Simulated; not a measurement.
Born–Oppenheimer molecular dynamics of C2H6O2Zn (11 atoms, charge 0, multiplicity 1). It starts at the highest image of a converged band. Of that band: Neighbouring images differ by up to 3.2 eV, so the band resolves the path poorly. A vibrational analysis at the climbing image gives one clearly imaginary mode, 891i cm⁻¹: a first-order saddle point.

Method: RKS BLYP-D4/def2-SVP.

| Item | Value |
| --- | --- |
| ensemble | NVE (velocity Verlet) |
| time step | 0.5 fs |
| steps asked | 200 |
| starting velocities drawn for | 100 K |
| seed | 4863 |

First frame:

```xyz
11
Properties=species:S:1:pos:R:3
C -0.567 -0.857 2.561
O 0.033 0.109 1.711
Zn 0.345 -0.151 -0.034
O 0.750 -0.102 -1.837
C 0.451 1.233 -2.873
H -0.593 -0.440 3.594
H -1.621 -1.101 2.283
H -0.004 -1.820 2.614
H -0.291 0.804 -3.581
H 1.595 0.364 -2.205
H -0.097 1.961 -2.232
```

**Question.** How far do the bonds stretch over the last three quarters of this one trajectory? (Pairs bonded in most of those frames.)

**Answer.** 
| bond | mean (Å) | spread (Å) | shortest | longest |
| --- | --- | --- | --- | --- |
| C1–O2 | 1.414 | 0.005 | 1.40 | 1.42 |
| C1–H6 | 1.116 | 0.002 | 1.11 | 1.12 |
| C1–H7 | 1.120 | 0.018 | 1.09 | 1.15 |
| C1–H8 | 1.121 | 0.016 | 1.10 | 1.14 |
| O2–Zn3 | 1.837 | 0.022 | 1.79 | 1.87 |
| Zn3–O4 | 2.146 | 0.199 | 1.87 | 2.56 |
| O4–C5 | 1.464 | 0.080 | 1.31 | 1.64 |
| O4–H10 | 0.978 | 0.004 | 0.97 | 0.99 |
| C5–H9 | 1.110 | 0.006 | 1.10 | 1.12 |
| C5–H11 | 1.107 | 0.007 | 1.09 | 1.12 |

Mean temperature of the second half: 265 K. The conserved energy stayed within 0.046 meV per atom of its start (net change 0.015 meV per atom), so the integration is sound. The kinetic energy rose, since the run started high on the potential surface and went downhill. It ends in pieces (CH3O + CH3OZn), so much of that is their flight and rotation, not heat. A run of 0.1 ps of so small a system gives no equilibrium averages. The orbitals stay closed-shell, which can raise the energy where a bond breaks towards radicals; this wasn't checked here.

The run took 6.8 min on 2 threads of Intel(R) Xeon(R) Platinum 8488C (Sapphire Rapids), on a shared host, peak memory 0.19 GiB.
